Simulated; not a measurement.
`F/C=C/C(F)(F)F`, relaxed with RKS PBE-D4/def2-SVP from a rough embedded geometry. The force threshold is 0.03 eV/Å; the program also tests the step.

Charge 0, multiplicity 1.

Start:

```xyz
9

F     1.804    1.483    0.998
C     1.116    0.443    0.714
C     0.048    0.554   -0.036
C    -0.864   -0.598   -0.520
F    -2.116   -0.412   -0.032
F    -0.393   -1.768    0.056
F    -0.875   -0.754   -1.827
H     1.504   -0.438    1.127
H    -0.223    1.490   -0.481
```

```json
{"step": "1", "energy (eV)": "-13985.5896", "largest force (eV/Å)": "3.479", "largest move (Å)": "0.000"}
{"step": "2", "energy (eV)": "-13985.8907", "largest force (eV/Å)": "1.568", "largest move (Å)": "0.062"}
{"step": "3", "energy (eV)": "-13985.9309", "largest force (eV/Å)": "0.386", "largest move (Å)": "0.054"}
{"step": "4", "energy (eV)": "-13985.9329", "largest force (eV/Å)": "0.198", "largest move (Å)": "0.055"}
{"step": "5", "energy (eV)": "-13985.9394", "largest force (eV/Å)": "0.244", "largest move (Å)": "0.083"}
{"step": "6", "energy (eV)": "-13985.9429", "largest force (eV/Å)": "0.053", "largest move (Å)": "0.017"}
{"step": "7", "energy (eV)": "-13985.9431", "largest force (eV/Å)": "0.021", "largest move (Å)": "0.003"}
```

End:

```xyz
9

F     1.861    1.488    1.031
C     1.103    0.445    0.691
C     0.026    0.573   -0.095
C    -0.824   -0.599   -0.467
F    -2.103   -0.427   -0.050
F    -0.371   -1.757    0.075
F    -0.870   -0.769   -1.811
H     1.456   -0.508    1.119
H    -0.278    1.553   -0.492
```

Hardware: 2 threads of a server CPU on a shared host. Wall time 13 s, peak host memory 0.18 GiB.
